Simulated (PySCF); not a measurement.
Job file and geometry (Å, from PBE0-D3(BJ)/def2-SVP) of an NMR shielding run on ZnCl2(py)2 ([Cl][Zn]([Cl])(<-[n]1ccccc1)<-[n]1ccccc1, C$_{10}$H$_{10}$Cl$_{2}$N$_{2}$Zn), GIAO PBE/pcSseg-1 Zn:pcSseg-2 NMR shielding, non-relativistic, gas phase in PySCF 2.14.0, density-fitted response routines; density fitting, a coarse starting grid and PySCF grid level 2 are the driver's defaults:

```
$ OMP_NUM_THREADS=2 python probes_run.py task.json out

{"job": {"kind": "nmr", "xc": "PBE", "basis": {"default": "pcSseg-1", "Zn": "pcSseg-2"}, "pop": false}, "charge": 0, "multiplicity": 1}
Zn     1.591315     0.013375     1.085145
Cl     1.010242    -0.011521     3.234046
Cl     3.401994     0.057378    -0.211418
N      0.491680     1.653584     0.366105
C     -0.518586     2.148390     1.086092
C     -1.269706     3.231732     0.644009
C     -0.946738     3.814155    -0.579895
C      0.117704     3.297639    -1.315822
C      0.817262     2.210753    -0.803323
H     -0.691915     1.655789     2.049196
H     -2.088258     3.613227     1.256828
H     -1.515268     4.669319    -0.953665
H      0.411436     3.732189    -2.272872
H      1.680022     1.763855    -1.309844
N      0.542801    -1.650630     0.341924
C      0.875512    -2.174248    -0.840969
C      0.202878    -3.270211    -1.369833
C     -0.840257    -3.831825    -0.636543
C     -1.169814    -3.284380     0.601610
C     -0.446551    -2.188850     1.060103
H      1.720789    -1.692728    -1.345174
H      0.500330    -3.676474    -2.337936
H     -1.387541    -4.694952    -1.023617
H     -1.971919    -3.701977     1.212740
H     -0.627392    -1.719823     2.033725
```

Task: What does the program print?

Result: 
```
coarse grid: 106832 points
cycle   1  E = -3194.9483717547  dE =  1.483e+00  |g| = 1.689e+00  |ddm| = 4.999e+00
cycle   2  E = -3194.0771896652  dE =  8.712e-01  |g| = 3.679e+00  |ddm| = 2.578e+00
cycle   3  E = -3195.2136855611  dE = -1.136e+00  |g| = 2.700e-01  |ddm| = 1.775e+00
cycle   4  E = -3195.1981632435  dE =  1.552e-02  |g| = 3.674e-01  |ddm| = 6.360e-01
cycle   5  E = -3195.2321640915  dE = -3.400e-02  |g| = 7.241e-02  |ddm| = 3.489e-01
cycle   6  E = -3195.2334136488  dE = -1.250e-03  |g| = 1.964e-02  |ddm| = 7.440e-02
cycle   7  E = -3195.2334655715  dE = -5.192e-05  |g| = 5.192e-03  |ddm| = 1.836e-02
cycle   8  E = -3195.2334706198  dE = -5.048e-06  |g| = 1.880e-03  |ddm| = 5.937e-03
final grid: 224320 points
cycle   9  E = -3195.2335525880  dE =  2.960e-06  |g| = 4.101e-03  |ddm| = 6.970e-03
cycle  10  E = -3195.2335334733  dE =  1.911e-05  |g| = 9.262e-03  |ddm| = 1.116e-02
cycle  11  E = -3195.2335566418  dE = -2.317e-05  |g| = 1.226e-03  |ddm| = 8.428e-03
cycle  12  E = -3195.2335570068  dE = -3.650e-07  |g| = 1.074e-04  |ddm| = 1.040e-03
cycle  13  E = -3195.2335570088  dE = -2.091e-09  |g| = 2.754e-05  |ddm| = 1.056e-04
cycle  14  E = -3195.2335570089  dE = -3.547e-11  |g| = 1.520e-05  |ddm| = 1.933e-05
converged SCF energy = -3195.2335570089

GIAO shielding tensors (ppm)
atom      isotropic    diamagn.    paramagn.     s11        s22        s33       span
  0 Zn    1441.861    2531.116   -1089.255   1215.991   1307.085   1802.507    586.515
  1 Cl    1066.240    1150.526     -84.286   1012.330   1089.048   1097.341     85.012
  2 Cl    1070.261    1150.516     -80.255   1018.835   1093.443   1098.505     79.671
  3 N      -36.635     332.395    -369.030   -225.532   -147.971    263.597    489.129
  4 C       27.690     252.238    -224.548    -75.654      9.359    149.365    225.018
  5 C       51.940     257.908    -205.968    -56.769     43.200    169.387    226.156
  6 C       39.005     251.684    -212.679    -71.920     14.600    174.335    246.256
  7 C       51.956     257.915    -205.959    -56.712     43.170    169.409    226.121
  8 C       27.636     252.094    -224.458    -75.724      9.340    149.292    225.015
  9 H       21.566      33.318     -11.751     13.994     19.695     31.011     17.017
 10 H       23.870      29.902      -6.032     20.447     23.912     27.250      6.802
 11 H       23.527      27.593      -4.065     20.184     24.158     26.240      6.056
 12 H       23.869      29.810      -5.941     20.447     23.925     27.235      6.788
 13 H       21.566      33.211     -11.645     13.919     19.744     31.034     17.115
 14 N      -36.747     332.411    -369.158   -225.938   -147.891    263.589    489.527
 15 C       27.728     252.084    -224.356    -75.751      9.795    149.139    224.890
 16 C       51.954     257.921    -205.968    -56.717     43.134    169.444    226.161
 17 C       39.016     251.679    -212.663    -71.923     14.640    174.330    246.253
 18 C       51.886     257.908    -206.022    -56.867     43.129    169.397    226.264
 19 C       27.615     252.219    -224.604    -75.780      9.222    149.405    225.185
 20 H       21.606      33.219     -11.613     14.019     19.804     30.995     16.976
 21 H       23.874      29.821      -5.948     20.451     23.931     27.239      6.788
 22 H       23.526      27.587      -4.061     20.179     24.157     26.241      6.063
 23 H       23.863      29.880      -6.017     20.444     23.901     27.243      6.798
 24 H       21.532      33.277     -11.745     13.924     19.653     31.020     17.095
```

Task: Turn these shieldings into chemical shifts. Shifts are taken against calculated references (same method and geometry level): 35Cl (σref 933.68) vs HCl; 15N (σref 265.06) against NH3; 13C (σref 180.03), 1H (σref 31.20) against TMS.

Result: Averaging equivalent atoms: Cl 1/2: -135; N 3/14: 301.8; C 4/8/15/19: 152.4; C 6/17: 141.0; C 5/7/16/18: 128.1; H 9/13/20/24: 9.63; H 11/22: 7.67; H 10/12/21/23: 7.33 ppm. No reference was computed at this level for Zn. Experimental scales use liquid or dissolved standards, which lie at an offset from isolated NH3 (liquid NH3: subtract about 20 ppm). Unscaled 15N shifts of sp2 nitrogen come out 20 to 40 ppm too high even then.

Size and cost of the density-fitted run: 375 basis functions; peak memory 3.1 GiB.

Timing: the PBE/pcSseg-1 Zn:pcSseg-2 NMR shielding run behind this (25 atoms in its input) took 79 s (wall time) on 2 threads of Intel Xeon 6975P-C. The host was shared, so the time is rough.
